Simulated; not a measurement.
Results of a calculation; reference values are marked as such.
The berkelium ion Bk21+, 76 electrons, occupied as [Xe] 4f14 5d8. Code: a radial shooting solver on a logarithmic mesh with Libxc functionals. Model: scalar-relativistic Kohn-Sham, PBE, spin-polarised, spherical densities, finite nucleus; open shells are filled with parallel spins first (spin-orbit coupling, left out, can overturn this in heavy ions); Fermi nuclear charge, rms radius 5.82 fm (estimated from 0.836 A^(1/3) + 0.57 fm).

Normalised radial functions P(r) = r R(r), r in bohr:

r         4f down    6s up  6s down
0.001188   0.0000   0.1214   0.1209
0.001572   0.0000   0.1409   0.1403
0.002064   0.0000   0.1600   0.1594
0.002731   0.0000   0.1779   0.1772
0.003613   0.0000   0.1909   0.1901
0.004743   0.0000   0.1942   0.1935
0.006275   0.0001   0.1820   0.1813
0.008303   0.0003   0.1463   0.1458
0.0109     0.0007   0.0830   0.0827
0.01442    0.0019  -0.0133  -0.0132
0.01908    0.0051  -0.1311  -0.1306
0.02504    0.0129  -0.2378  -0.2369
0.03314    0.0322  -0.2877  -0.2866
0.04384    0.0765  -0.2161  -0.2152
0.05755    0.1670  -0.0076  -0.0076
0.07614    0.3450   0.2698   0.2688
0.1007     0.6458   0.4018   0.4002
0.1322     1.0570   0.1930   0.1922
0.175      1.5185  -0.2894  -0.2883
0.2315     1.8321  -0.5522  -0.5500
0.3039     1.8049  -0.1663  -0.1654
0.4021     1.4009   0.5769   0.5749
0.532      0.8162   0.6987   0.6949
0.6983     0.3447  -0.1521  -0.1526
0.9239     0.0909  -1.1048  -1.1018
1.222      0.0133  -1.1091  -1.1110
1.605      0.0010  -0.5070  -0.5102
2.123      0.0000  -0.0982  -0.0996
2.809      0.0000  -0.0069  -0.0071

4f down: eigenvalue -955.80 eV, 0 radial nodes, <r> = 0.318 bohr, 90 % of the charge inside 0.488 bohr. 6s up (empty): eigenvalue -426.00 eV, 5 radial nodes at r = 0.0139, 0.0580, 0.149, 0.324, 0.673 bohr, <r> = 1.06 bohr, 90 % of the charge inside 1.46 bohr. 6s down (empty): eigenvalue -424.42 eV, 5 radial nodes at r = 0.0139, 0.0580, 0.149, 0.324, 0.672 bohr, <r> = 1.06 bohr, 90 % of the charge inside 1.46 bohr.

The calculation behind this took 0.27 s (wall time) on one thread (processor not recorded).
